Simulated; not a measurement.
Ideal-gas functions of `[OH][Sn]([OH])([F])[F]` at 600 K and 1 bar, from a frequency run at PBE0-D4/def2-TZVP.

Molar mass 190.72 g/mol, point group C2 (symmetry number 2), electronic degeneracy 1, moments of inertia 169.434, 178.681, 185.899 u Å². Harmonic wavenumbers (cm⁻¹, unscaled): 107, 139, 151, 179, 183, 190, 215, 637, 649, 669, 688, 884, 904, 3872, 3873.

Use S(trans) = R[1.5 ln M + 2.5 ln T − 1.1517]; rotational temperatures θ = 24.2544 K / I; S(rot) = R[ln(√π/σ · √(T³/θAθBθC)) + 1.5]; for each mode x = 1.438777 ν̃/T, S = R[x/(eˣ − 1) − ln(1 − e⁻ˣ)] and H = RT x/(eˣ − 1); 1 cm⁻¹ = 0.0119627 kJ/mol; R = 8.31446 J/(mol·K).

By hand: the entropy, in J/(mol·K).

Translation 188.9. Rotation: θ = 0.1431, 0.1357, 0.1305 K, giving 116.1. Vibration, mode by mode: 19.65, 17.49, 16.81, 15.41, 15.23, 14.92, 13.91, 5.56, 5.43, 5.22, 5.03, 3.47, 3.34, 0.01, 0.01, in all 141.5. Electronic 0.0. Sum 446.5 J/(mol·K).

By hand: H − E and G − E in kJ/mol, counted from the electronic energy.

Zero-point energy ½ × 13340 × 0.0119627 = 79.8; thermal vibration 39.4; translation, rotation and pV give 4 RT = 20.0. H − E = 139.2 kJ/mol, and G − E = 139.2 − 600 × 446.5/1000 = -128.7 kJ/mol.

Vibration gives 32 % of the entropy, 37.1 J/(mol·K) of it from the modes under 150 cm⁻¹: soft modes count most, and the harmonic formula is weakest for them. The sum counts one conformer and one mirror image; others add a mixing term.

Wall times of runs on this molecule (7 atoms): PBE0-D4/def2-TZVP relaxation, 22 s; PBE0-D4/def2-TZVP vibrational analysis, 58 s. They ran on 4 threads of Intel Xeon 6975P-C. The hosts were shared, so the times are rough. The program was a development build.
